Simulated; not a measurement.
Results of a calculation; reference values are marked as such.
Species: a nucleus of charge 106.9 with 106 electrons. Configuration: [Rn] 5f14 6d4 7s2. Level of theory: scalar-relativistic Kohn-Sham, PBE, spin-unpolarised, spherical densities, finite nucleus; Fermi nuclear charge, rms radius 5.97 fm (estimated from 0.836 A^(1/3) + 0.57 fm) (a radial shooting solver on a logarithmic mesh with Libxc functionals).

Unscreened Slater integrals over Kohn-Sham orbitals (cm^-1).

| integral | value |
|---|---|
| F0(6d,6d) | 96016 |
| F2(6d,6d) | 50195 |
| F4(6d,6d) | 33173 |
| F0(6d,7s) | 80800 |
| G2(6d,7s) | 30627 |
| F0(6d,5f) | 121850 |
| F2(6d,5f) | 34561 |
| F4(6d,5f) | 16995 |
| G1(6d,5f) | 13324 |
| G3(6d,5f) | 11232 |
| G5(6d,5f) | 8838.5 |
| F0(6d,6p) | 113350 |
| F2(6d,6p) | 53108 |
| G1(6d,6p) | 57833 |
| G3(6d,6p) | 36185 |
| F0(7s,7s) | 72781 |
| F0(7s,5f) | 92807 |
| G3(7s,5f) | 4093.9 |
| F0(7s,6p) | 88672 |
| G1(7s,6p) | 9903.7 |
| F0(5f,5f) | 238660 |
| F2(5f,5f) | 120530 |
| F4(5f,5f) | 79764 |
| F6(5f,5f) | 59020 |
| F0(5f,6p) | 173270 |
| F2(5f,6p) | 71237 |
| G2(5f,6p) | 38095 |
| G4(5f,6p) | 29491 |
| F0(6p,6p) | 148480 |
| F2(6p,6p) | 81289 |

Derived for the open shells (J is the average intra-shell exchange parameter used in DFT+U). 6d: Racah B = F2/49 - 5 F4/441 = 648.3 cm^-1, C = 35 F4/441 = 2633 cm^-1, C/B = 4.06, F4/F2 = 0.661, J = (F2 + F4)/14 = 5955 cm^-1.

The run behind this took 0.25 s of wall time on one thread (processor not recorded).
